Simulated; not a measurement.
All-electron atom: Rf III in [Rn] 5f14 6f2 (not the ground configuration). Calculated with a radial shooting solver on a logarithmic mesh with Libxc functionals: scalar-relativistic Kohn-Sham, SCAN, spin-polarised, spherical densities, finite nucleus; open shells are filled with parallel spins first (spin-orbit coupling, left out, can overturn this in heavy ions); meta-GGA in the generalised Kohn-Sham scheme; Fermi nuclear charge, rms radius 5.95 fm (estimated from 0.836 A^(1/3) + 0.57 fm). Some entries of the table are withheld. Estimate them.

orbital,occ.,eigenvalue (eV),<r^2> (bohr^2)
1s down,1,-157828.8,0.0001811
1s up,1,-157828.8,0.0001811
2s down,1,-31078.47,0.002658
2s up,1,-31078.47,0.002658
2p down,3,-24488.52,0.002576
2p up,3,-24488.52,0.002576
3s up,1,-8181.715,0.01711
3s down,1,-8181.712,0.01711
3p up,3,-6396.123,0.01948
3p down,3,-6396.120,0.01948
3d up,5,-5131.822,0.01647
3d down,5,-5131.819,0.01647
4s up,1,-2258.447,0.07709
4s down,1,-2258.445,0.07709
4p up,3,-1677.280,0.09365
4p down,3,-1677.279,0.09365
4d up,5,-1193.105,0.1012
4d down,5,-1193.103,0.1012
4f up,7,-717.6773,0.09414
4f down,7,-717.6735,0.09414
5s up,1,-555.6712,0.3094
5s down,1,-555.6532,0.3094
5p up,3,-367.8694,0.4027
5p down,3,-367.8462,0.4027
5d up,5,-198.2986,0.5345
5d down,5,-198.2780,0.5346
6s up,1,-102.8777,(1)
6s down,1,-102.8510,(2)
6p up,3,(3),2.307
6p down,3,(4),2.295
5f up,7,(5),1.036
5f down,7,(6),1.032
6f up,2,-7.3799,26.65

Answer. 
(1) 6s up <r^2> (bohr^2): 1.462
(2) 6s down <r^2> (bohr^2): 1.461
(3) 6p up eigenvalue (eV): -59.2943
(4) 6p down eigenvalue (eV): -59.2003
(5) 5f up eigenvalue (eV): -43.9632
(6) 5f down eigenvalue (eV): -43.9390

Cost: the run behind this needed 0.24 s of wall time on one thread (processor not recorded).
